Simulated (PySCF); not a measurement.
Structure elucidation problem

The spectra below were simulated for a compound C6H8N2OSi.

1H NMR (300 MHz, computed): δ 12.29 (t, 1H), 6.64 (m, 1H), 5.71 (m, 1H), 5.67 (m, 1H), 5.09 (d, 2H), 3.59 (d, 2H).

13C{1H} NMR (computed): δ 244.4 (CH), 162.2 (C), 138.4 (CH), 127.2 (CH2), 116.4 (C), 58.0 (CH2).

PySCF 2.14 calculation with shielding tensors at PBE0/pcSseg-1 (GIAO) and coordinates at the GFN2-xTB level; one conformer, no solvent, non-relativistic, fast rotation and ring inversion assumed for equivalent nuclei.

Chemical shifts δ = σref − σ; 1H (31.72 ppm), 13C (186.93 ppm) vs TMS, all at this level.

Q: Which candidate is it?
A. C=C[Si@H](C=O)/N=C(/C)C#N
B. C=CC/C(C#N)=N/[SiH2]C=O
C. N#CCCc1cnoc1[SiH3]

A: B. 

1. Rings plus π bonds: 5 (no ring in the answer).
2. 6 carbon signals for 6 carbons: no two carbons are equivalent.
3. Carbon types of the structure: 2 × C, 2 × CH, 2 × CH2, leaving 2 H on heteroatoms.
4. δC 244.4: carbonyl carbon.
5. δC 138.4: alkene CH; as expected for a trigonal carbon in a double bond.
6. δC 127.2: terminal =CH2 carbon; an sp2 carbon of a C=C bond.
7. δC 116.4: nitrile carbon; C≡N carbons fall here, among the sp2 signals but without a proton.
8. δH 12.29: hydrogen on a carbonyl carbon.

The others: N#CCCc1cnoc1[SiH3] would give 4 signals for carbon-bound and other non-exchanging H, not 6; C=C[Si@H](C=O)/N=C(/C)C#N has carbons computed at 243.2, 159.7, 146.1, 139.8, 116.8, 35.7, with a different DEPT pattern.

Shifts are as computed. Against solution values, carbons near 30 ppm lie about +3 ppm off and those near 130 ppm about +5 ppm. Of 1211 compounds with measured shifts, 218 miss one by over three times the rms of a fit or turn the order of signals round; such compounds aren't used in these exercises. No couplings were computed; multiplicities are counted from neighbouring protons, with m where these are inequivalent, close in shift, in a saturated or five-membered ring or joined by F or P, and br s for small geminal =CH2 splittings.

Run times: 3 timed runs behind this (PBE0/pcSseg-1 NMR shielding; inputs of 18 atoms) needed 43 s to 1.8 min of wall time each, on one thread of Arm Neoverse N1 or Intel Xeon 6975P-C. The hosts were shared, so the times are rough.
